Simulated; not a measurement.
# Worked example: the barrier

An elementary step of C₂H₁₀OSi, singlet (CH₆OSi ([CH3][O][SiH3]) + CH₄ → CH₆Si ([CH3][SiH3]) + CH₄O ([CH3][OH]); bonds formed: Si1–C8, O2–H7; bonds broken: Si1–O2, H7–C8). “Start” is the structure reached by relaxing down from the saddle towards the reactants; PBE0-D4/def2-TZVP structures. The saddle:

Si1  (-0.928, 0.276, 0.696)
O2  (0.778, -0.334, 0.350)
C3  (1.127, -1.712, 0.285)
H4  (-1.456, 1.553, 1.263)
H5  (-0.920, -0.570, 1.948)
H6  (-1.907, -0.434, -0.170)
H7  (0.586, 0.353, -0.504)
C8  (-0.216, 1.538, -0.968)
H9  (2.212, -1.805, 0.327)
H10  (0.749, -2.163, -0.636)
H11  (0.682, -2.216, 1.144)
H12  (-1.240, 1.731, -1.291)
H13  (0.196, 2.457, -0.547)
H14  (0.339, 1.326, -1.896)
(Å)

Program: an electronic-structure code. Basis: def2-TZVPP and def2-QZVPP. Cores are frozen in the correlated methods.

Energies in eV:

| quantity | saddle | start |
| --- | --- | --- |
| Hartree–Fock, triple zeta (X = 3) | -12117.66554 | -12121.47780 |
| Hartree–Fock, quadruple zeta (X = 4) | -12118.13020 | -12121.95413 |
| MP2 correlation, X = 3 | -21.21857 | -20.25634 |
| MP2 correlation, X = 4 | -22.65043 | -21.67357 |
| CCSD(T) correlation, X = 3 | -23.40335 | -22.51201 |

Task: Work out the barrier at the basis limit: extrapolate Hartree–Fock as E(X) = E∞ + A exp(−7.88 √X) and the MP2 correlation as E(X) = E∞ + B X^−2.97 (the exponents that Neese and Valeev fitted for def2-TZVPP and QZVPP), then add CCSD(T) − MP2 in triple zeta.

Result: Each step is linear, so take the differences first (saddle − start): Hartree–Fock 3.81226 (X = 3) and 3.82393 (X = 4); MP2 correlation -0.96223 and -0.97686; CCSD(T) correlation -0.89134.
Two points give E∞ = E(4) + w [E(4) − E(3)], with w = 1/(exp(7.88 (2 − √3)) − 1) = 0.1377 for Hartree–Fock and w = 1/((4/3)^2.97 − 1) = 0.7407 for the correlation.
Hartree–Fock: 3.82393 + 0.1377 × 0.01167 = 3.8255 eV.
MP2 correlation: -0.97686 + 0.7407 × (-0.01463) = -0.9877 eV.
CCSD(T) − MP2: -0.89134 − (-0.96223) = 0.0709 eV.
Sum: 3.8255 + (-0.9877) + 0.0709 = 2.9087 eV, or 67.08 kcal/mol. Plain CCSD(T) in triple zeta gives 2.9209 eV, so the larger basis shifts the result by -0.0122 eV.

T1 diagnostic: at most 0.012.

Labels in which every atom is bracketed show which atoms are joined, not bond orders.

For scale, one of the runs: CCSD(T)/def2-TZVPP, 275 basis functions, launched by `dft run in.yaml --threads 8 --pin off --events-out ev --progress --plain --max-ram 19148MiB`. The run took 33 s on 8 CPU threads of an AMD EPYC 9R45 (shared host), with 7.6 GiB of host memory at its peak.
